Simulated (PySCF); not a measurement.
CH$_{3}$Se, charge -1, triplet, at a GFN2-xTB geometry of the parent state (a state made from the parent by changing its charge; the spin is typed, not shown lowest) (in this run its highest filled SCF level lies above zero, so its values depend strongly on the basis, on diffuse functions most of all); B3LYP/cc-pVDZ (PySCF).

The PySCF input:
```python
from pyscf import gto, scf, dft

mol = gto.M(
    atom='''
C    -1.512296    0.017959   -0.021218
Se    0.431305   -0.005122    0.006051
H    -1.859641   -0.610340   -0.838325
H    -1.849433    1.041660   -0.167659
H    -1.881503   -0.364932    0.927545
''',
    basis='cc-pvdz',
    charge=-1,
    spin=2,
    verbose=4,
)

mf = dft.UKS(mol)
mf.xc = 'b3lyp'
mf.kernel()
mf.analyze()
```

**Question.** Predict the main parts of the log of this PySCF run.

**Answer.** 
```
PySCF version 2.14.0

[INPUT] verbose = 4
[INPUT] num. atoms = 5
[INPUT] num. electrons = 44
[INPUT] charge = -1
[INPUT] spin (= nelec alpha-beta = 2S) = 2
[INPUT] symmetry False subgroup None
[INPUT] Mole.unit = angstrom
[INPUT] Symbol           X                Y                Z      unit          X                Y                Z       unit  Magmom
[INPUT]  1 C     -1.512296000000   0.017959000000  -0.021218000000 AA   -2.857825259275   0.033937591471  -0.040096208911 Bohr   0.0
[INPUT]  2 Se     0.431305000000  -0.005122000000   0.006051000000 AA    0.815048326156  -0.009679177210   0.011434732780 Bohr   0.0
[INPUT]  3 H     -1.859641000000  -0.610340000000  -0.838325000000 AA   -3.514212180012  -1.153375442867  -1.584204653376 Bohr   0.0
[INPUT]  4 H     -1.849433000000   1.041660000000  -0.167659000000 AA   -3.494921855733   1.968452114914  -0.316829592318 Bohr   0.0
[INPUT]  5 H     -1.881503000000  -0.364932000000   0.927545000000 AA   -3.555525372548  -0.689621534090   1.752806018210 Bohr   0.0

nuclear repulsion = 86.638077533205
number of shells = 20
number of NR pGTOs = 124
number of NR cGTOs = 56
basis = cc-pvdz
ecp = {}

******** <class 'pyscf.dft.uks.UKS'> ********
method = UKS
initial guess = minao
damping factor = 0
level_shift factor = 0
DIIS = <class 'pyscf.scf.diis.CDIIS'>
diis_start_cycle = 1
diis_space = 8
diis_damp = 0
SCF conv_tol = 1e-09
SCF conv_tol_grad = None
SCF max_cycles = 50
direct_scf = True
direct_scf_tol = 1e-13
number electrons alpha = 23  beta = 21
XC library pyscf.dft.libxc version 7.1.2
    S. Lehtola, C. Steigemann, M. J. T. Oliveira, and M. A. L. Marques,  SoftwareX 7, 1–5 (2018)
XC functionals = b3lyp
    P. J. Stephens, F. J. Devlin, C. F. Chabalowski, and M. J. Frisch,  J. Phys. Chem. 98, 11623 (1994)
radial grids:
    Treutler-Ahlrichs [JCP 102, 346 (1995); DOI:10.1063/1.469408] (M4) radial grids

becke partition: Becke, JCP 88, 2547 (1988); DOI:10.1063/1.454033
pruning grids: <function nwchem_prune>
grids dens level: 3
symmetrized grids: False
atomic radii adjust function: <function treutler_atomic_radii_adjust>
small_rho_cutoff = 0
Set gradient conv threshold to 3.16228e-05
tot grids = 63968
init E= -2440.53597403726

cycle= 1 E= -2441.25727052328  delta_E= -0.721  |g|= 0.323  |ddm|= 3.17

cycle= 2 E= -2441.21601539925  delta_E= 0.0413  |g|= 0.444  |ddm|= 5.23

cycle= 3 E= -2441.33169359908  delta_E= -0.116  |g|= 0.0304  |ddm|= 2.32

cycle= 4 E= -2441.33218482135  delta_E= -0.000491  |g|= 0.021  |ddm|= 0.0862

cycle= 5 E= -2441.33249260539  delta_E= -0.000308  |g|= 0.00537  |ddm|= 0.158

cycle= 6 E= -2441.33251893624  delta_E= -2.63e-05  |g|= 0.00209  |ddm|= 0.056

cycle= 7 E= -2441.33252557027  delta_E= -6.63e-06  |g|= 0.000729  |ddm|= 0.0446

cycle= 8 E= -2441.33252638047  delta_E= -8.1e-07  |g|= 0.000135  |ddm|= 0.0172

cycle= 9 E= -2441.33252641084  delta_E= -3.04e-08  |g|= 4.53e-05  |ddm|= 0.00349

cycle= 10 E= -2441.33252641306  delta_E= -2.21e-09  |g|= 1.15e-05  |ddm|= 0.000486

cycle= 11 E= -2441.33252641363  delta_E= -5.79e-10  |g|= 6.81e-06  |ddm|= 8.52e-05

Extra cycle  E= -2441.33252641414  delta_E= -5.09e-10  |g|= 6.51e-06  |ddm|= 7.11e-05
converged SCF energy = -2441.33252641414  <S^2> = 2.0020938  2S+1 = 3.0013955
**** SCF Summaries ****
Total Energy =                       -2441.332526414143558
Nuclear Repulsion Energy =              86.638077533204978
One-electron Energy =                -3578.738916308319403
Two-electron Energy =                 1050.768312360970867
Two-electron Coulomb Energy =         1144.711126158504840
DFT Exchange-Correlation Energy =      -93.942813797533915
**** MO energy ****
                             alpha | beta                alpha | beta
MO #1   energy= -453.675966349821  | -453.673692893293  occ= 1 | 1
MO #2   energy= -57.862421940873   | -57.8609092754158  occ= 1 | 1
MO #3   energy= -51.9183805269945  | -51.9139832086246  occ= 1 | 1
MO #4   energy= -51.9151791245285  | -51.9132894735903  occ= 1 | 1
MO #5   energy= -51.9129453171183  | -51.9119355620452  occ= 1 | 1
MO #6   energy= -9.94726715690154  | -9.93750574816666  occ= 1 | 1
MO #7   energy= -7.58750621261507  | -7.58360452462909  occ= 1 | 1
MO #8   energy= -5.53631581776271  | -5.52749494089864  occ= 1 | 1
MO #9   energy= -5.52739607930844  | -5.52442307101794  occ= 1 | 1
MO #10  energy= -5.51884559880099  | -5.51694344337411  occ= 1 | 1
MO #11  energy= -1.88399843428404  | -1.87703835124914  occ= 1 | 1
MO #12  energy= -1.88253879254209  | -1.87666490584429  occ= 1 | 1
MO #13  energy= -1.87578199162913  | -1.87038008565068  occ= 1 | 1
MO #14  energy= -1.86928729670982  | -1.86745471809855  occ= 1 | 1
MO #15  energy= -1.86858553512212  | -1.86614832296237  occ= 1 | 1
MO #16  energy= -0.519383757022642 | -0.494058280332411 occ= 1 | 1
MO #17  energy= -0.390614303354738 | -0.357818736762767 occ= 1 | 1
MO #18  energy= -0.201934735435288 | -0.185157343266487 occ= 1 | 1
MO #19  energy= -0.194330157427784 | -0.184996743186333 occ= 1 | 1
MO #20  energy= -0.115539506959588 | -0.0872058577247499 occ= 1 | 1
MO #21  energy= -0.0413002386141912 | 0.0148184381820746 occ= 1 | 1
MO #22  energy= -0.00187766933374034 | 0.0790603038085926 occ= 1 | 0
MO #23  energy= 0.183801619680395  | 0.253475725201761  occ= 1 | 0
MO #24  energy= 0.284532419668717  | 0.307390643676757  occ= 0 | 0
MO #25  energy= 0.308598435659898  | 0.326332760208253  occ= 0 | 0
MO #26  energy= 0.312383232550085  | 0.327494497147143  occ= 0 | 0
MO #27  energy= 0.593640275038998  | 0.616478999951345  occ= 0 | 0
MO #28  energy= 0.59997802317255   | 0.620119850350373  occ= 0 | 0
MO #29  energy= 0.6143991580647    | 0.621459282982174  occ= 0 | 0
MO #30  energy= 0.629354281475769  | 0.645766904844417  occ= 0 | 0
MO #31  energy= 0.655195207810401  | 0.693324299036021  occ= 0 | 0

To work with the spin densities directly, `use mulliken_meta_spin()` only printing them here.

 ** Mulliken spin pop alpha/beta on meta-lowdin orthogonal AOs **
 ** Mulliken Spin Density (per AO)  **
spin_pop of  0 C 1s        0.00001
spin_pop of  0 C 2s        0.23603
spin_pop of  0 C 3s        0.01514
spin_pop of  0 C 2px       0.08967
spin_pop of  0 C 2py       0.00571
spin_pop of  0 C 2pz       0.00905
spin_pop of  0 C 3px       0.01230
spin_pop of  0 C 3py       0.00030
spin_pop of  0 C 3pz       0.00048
spin_pop of  0 C 3dxy     -0.00014
spin_pop of  0 C 3dyz      0.00002
spin_pop of  0 C 3dz^2     0.00017
spin_pop of  0 C 3dxz      0.00023
spin_pop of  0 C 3dx2-y2    0.00039
spin_pop of  1 Se 1s        0.00000
spin_pop of  1 Se 2s        0.00000
spin_pop of  1 Se 3s        0.00000
spin_pop of  1 Se 4s        0.02700
spin_pop of  1 Se 5s        0.00451
spin_pop of  1 Se 2px       0.00000
spin_pop of  1 Se 2py       0.00000
spin_pop of  1 Se 2pz       0.00000
spin_pop of  1 Se 3px       0.00001
spin_pop of  1 Se 3py      -0.00000
spin_pop of  1 Se 3pz       0.00006
spin_pop of  1 Se 4px       0.26897
spin_pop of  1 Se 4py       0.00415
spin_pop of  1 Se 4pz       0.95598
spin_pop of  1 Se 5px       0.02836
spin_pop of  1 Se 5py      -0.00040
spin_pop of  1 Se 5pz       0.00055
spin_pop of  1 Se 3dxy     -0.00001
spin_pop of  1 Se 3dyz     -0.00003
spin_pop of  1 Se 3dz^2    -0.00004
spin_pop of  1 Se 3dxz     -0.00004
spin_pop of  1 Se 3dx2-y2    0.00001
spin_pop of  1 Se 4dxy      0.00007
spin_pop of  1 Se 4dyz      0.00005
spin_pop of  1 Se 4dz^2     0.00750
spin_pop of  1 Se 4dxz      0.00013
spin_pop of  1 Se 4dx2-y2    0.01178
spin_pop of  2 H 1s        0.05346
spin_pop of  2 H 2s        0.05631
spin_pop of  2 H 2px       0.00036
spin_pop of  2 H 2py       0.00002
spin_pop of  2 H 2pz       0.00002
spin_pop of  3 H 1s        0.03470
spin_pop of  3 H 2s        0.04897
spin_pop of  3 H 2px       0.00033
spin_pop of  3 H 2py      -0.00001
spin_pop of  3 H 2pz       0.00000
spin_pop of  4 H 1s        0.06587
spin_pop of  4 H 2s        0.06158
spin_pop of  4 H 2px       0.00038
spin_pop of  4 H 2py       0.00001
spin_pop of  4 H 2pz       0.00005
 ** Mulliken Spin Density (per atom)  **
spin density of  0 C =      0.36935
spin density of  1 Se =      1.30862
spin density of  2 H =      0.11016
spin density of  3 H =      0.08399
spin density of  4 H =      0.12789
 ** Mulliken pop alpha/beta on meta-lowdin orthogonal AOs **
 ** Mulliken pop       alpha | beta **
In total            23.00000 | 21.00000
 ** Mulliken atomic charges   ( Nelec_alpha | Nelec_beta ) **
charge of  0C =     -0.55540  (     3.46237      3.09303 )
charge of  1Se =     -0.39285  (    17.85074     16.54211 )
charge of  2H =     -0.01728  (     0.56372      0.45356 )
charge of  3H =     -0.01488  (     0.54943      0.46545 )
charge of  4H =     -0.01959  (     0.57374      0.44585 )

WARN: System has nonzero charge -1; the dipole moment is origin-dependent.
Location of origin: [0. 0. 0.]

Dipole moment(X, Y, Z, Debye):  2.39235,  0.05964, -0.02378
```
